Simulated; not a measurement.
## Telling isomers of CH7BFN apart by their spectra

These gas-phase data were calculated for one isomer of CH7BFN at PBE-D3(BJ)/def2-SVP (harmonic, unscaled wavenumbers; equilibrium rotational constants with average atomic masses):

| Item | Value |
| --- | --- |
| rotational constants | 13.74, 4.962, 4.176 GHz |
| all wavenumbers above 1500 cm⁻¹ | 3459, 3384, 3117, 3096, 2993, 2400, 2350, 1558 |
| dipole moment | 5.54 D (PBE0/def2-TZVPD) |

Candidates:

(1) `C[B@H-]([NH3+])F`, a singlet
(2) `C[NH2+][BH2-]F`, a singlet

Q: Which structure fits?

A: Candidate (2). 2 modes lie between 3250 and 3800 cm⁻¹, one for each N–H bond, while (1) has 3.

The same quantities for all candidates:

|  | rotational constants (GHz) | wavenumbers above 1500 cm⁻¹ | dipole (D) | E above the lowest, PBE-D3(BJ)/def2-SVP (kcal/mol) |
| --- | --- | --- | --- | --- |
| (1) | 7.801, 7.082, 4.25 | 3504, 3477, 3358, 3048, 3018, 2939, 2354, 1569, 1556 | 5.31 | 0.0 |
| (2) | 13.74, 4.962, 4.176 | 3459, 3384, 3117, 3096, 2993, 2400, 2350, 1558 | 5.54 | 13.9 |

Harmonic stretches to hydrogen usually lie a few per cent above observed fundamentals. Each candidate is one conformer. Programs: an electronic-structure code.

Timing: 6 timed runs behind this (inputs of 11 atoms) took 19 s to 3.3 min of wall time each (median 36 s), on one thread of Intel Xeon at 2.5 GHz (Skylake/Cascade Lake). Launch command: `dft run input.yaml --threads 1 --pin off --max-ram 2610MiB --events-out events.jsonl --progress --plain --runs-dir runs`. The hosts were shared, so the times are rough. The program was a development build.
